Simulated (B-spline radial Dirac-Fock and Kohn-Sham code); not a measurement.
**How the binding energies of Lr⁴³⁺ add up**

System: the Lr⁴³⁺ ion in the configuration [Kr] 4d10 4f14; nuclear rms radius 5.9465 fm (A = 266).

Method: multi-electron Dirac-Fock with separately optimised hole states, Breit and Lamb-shift corrections added in first order. Computed with a B-spline atomic structure program. Correlation and solid-state effects are left out. Energies are counted from the vacuum level.

All terms are in eV, carry their sign (relaxation lowers the binding energy) and add up to the binding energy; ⟨r⟩ is the mean radius of the orbital in the initial state.

| subshell | −ε (Koopmans) | relaxation | Gaunt | retardation | QED | binding energy | ⟨r⟩ (bohr) |
| --- | --- | --- | --- | --- | --- | --- | --- |
| 1s | 155826.4 | -93.99 | -794.15 | 77.06 | -385.98 | 154629.4 | 0.011 |
| 2s | 31943.7 | -48.16 | -104.05 | 8.54 | -69.24 | 31730.8 | 0.047 |
| 2p1/2 | 30971.7 | -54.76 | -173.10 | 14.55 | -9.99 | 30748.4 | 0.037 |
| 2p3/2 | 24127.4 | -46.20 | -102.16 | 26.03 | -10.07 | 23995.0 | 0.049 |
| 3s | 9583.1 | -20.87 | -22.79 | 2.07 | -16.28 | 9525.2 | 0.123 |
| 3p1/2 | 9136.6 | -22.64 | -36.68 | 2.52 | -2.93 | 9076.9 | 0.115 |
| 3p3/2 | 7492.0 | -18.37 | -21.37 | 5.67 | -2.96 | 7454.9 | 0.136 |
| 3d3/2 | 6809.8 | -22.06 | -16.83 | 1.84 | 0.87 | 6773.7 | 0.116 |
| 3d5/2 | 6502.7 | -20.72 | -12.26 | 1.99 | 0.16 | 6471.9 | 0.122 |
| 4s | 3715.8 | -4.54 | -6.60 | 0.66 | -4.68 | 3700.7 | 0.263 |
| 4p1/2 | 3505.8 | -4.83 | -10.20 | 0.74 | -0.80 | 3490.7 | 0.259 |
| 4p3/2 | 3034.7 | -3.38 | -5.71 | 1.62 | -0.85 | 3026.4 | 0.295 |
| 4d3/2 | 2707.4 | -3.84 | -4.03 | 0.45 | 0.21 | 2700.2 | 0.286 |
| 4d5/2 | 2623.2 | -3.42 | -2.84 | 0.50 | 0.02 | 2617.4 | 0.296 |
| 4f5/2 | 2197.4 | -4.41 | -1.40 | 0.10 | 0.22 | 2192.0 | 0.274 |
| 4f7/2 | 2173.3 | -4.15 | -0.82 | 0.11 | 0.14 | 2168.6 | 0.279 |

For the deepest level, K (1s), the Breit terms make up -0.464 % of the binding energy, QED -0.250 % and orbital relaxation -0.061 %.

Going to the tabulated ground configuration of the next ion removes an electron from N7 (4f7/2), computed at 2168.6 eV. NIST lists 2010 ± 100 eV as the ionisation energy of this species (theoretical), -158.61 eV from the computed value.
